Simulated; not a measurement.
Two structures of C₂H₉NSi, closed shell, reached by relaxing down either side of one saddle point (PBE0-D4/def2-TZVP). Energies are electronic, without zero-point energy. Computed with an electronic-structure code (basis: def2-TZVPP and def2-QZVPP); correlated methods freeze the cores. Extrapolation: Hartree–Fock as exp(−7.88 √X), correlation as X^−2.97. First:

```xyz
13
angstrom
Si -0.8569 0.2980 0.6377
C 0.8696 1.1108 0.8717
C -0.2970 -1.5387 0.5432
H -1.4752 -0.0235 -1.8272
N -0.7217 0.4893 -1.3816
H 1.6628 0.6781 0.2462
H 0.8468 2.1929 0.7071
H 1.1750 0.9680 1.9143
H 0.6141 -1.7050 -0.0485
H -1.0854 -2.1957 0.1619
H -0.0808 -1.8818 1.5611
H 0.1652 0.1421 -1.7441
H -0.8163 1.4655 -1.6417
```

Second:

```
atom    x (Å)    y (Å)    z (Å)
 Si1  -0.4352   0.1533  -0.0392
  C2   0.7645   1.2559   0.8708
  C3  -0.2149  -1.6493   0.3910
  H4  -1.8196   0.5516   0.3777
  N5  -0.1388   0.3328  -1.7320
  H6   1.7969   0.9695   0.6558
  H7   0.6361   2.3029   0.5827
  H8   0.6063   1.1914   1.9505
  H9   0.8010  -1.9824   0.1650
 H10  -0.9109  -2.2780  -0.1712
 H11  -0.4052  -1.8192   1.4539
 H12  -0.5985  -0.2880  -2.3796
 H13  -0.0817   1.2593  -2.1251
```

Problem. Which bonds change from the first to the second?

Solution. C₂H₆Si (C[Si]C) + NH₃ → C₂H₉NSi (C[SiH](C)N); bonds formed: Si1–H4; dative contacts that become bonds: Si1–N5; bonds broken: H4–N5.

Problem. Give the saddle point's structure and its height above each. (To be estimated.)

Solution. By the calculation: 1.401 eV above the first and 3.358 eV above the second (CCSD(T) at an estimated basis limit (MP2 extrapolated from triple and quadruple zeta, plus CCSD(T) − MP2 in triple zeta)).
```xyz
13
angstrom
Si -0.6367 0.2440 0.3148
C 0.8467 1.2055 0.9706
C -0.2159 -1.5842 0.4812
H -1.7284 0.5129 -0.8797
N -0.5940 0.3914 -1.5841
H 1.7664 0.8454 0.4953
H 0.7522 2.2773 0.7845
H 0.9439 1.0668 2.0517
H 0.7729 -1.7981 0.0576
H -0.9557 -2.2111 -0.0224
H -0.2010 -1.8820 1.5331
H -0.3162 -0.3661 -2.2010
H -0.4338 1.2981 -2.0013
```

No T1 diagnostic of these runs exceeds 0.012. The restricted Hartree–Fock reference is unstable towards an unrestricted one at one or more of these structures.

Losses and insertions of silylenes and their heavier kin drive the gas-phase chemistry of silicon and germanium vapour deposition.

For scale, one of the runs: CCSD(T)/def2-TZVPP, 261 basis functions, launched by `dft run in.yaml --threads 4 --pin off --events-out ev --progress --plain --max-ram 9574MiB`. Time: 2.3 min of wall clock on 4 CPU threads of an Arm Neoverse V1; the host was shared. Peak host memory: 6.2 GiB.
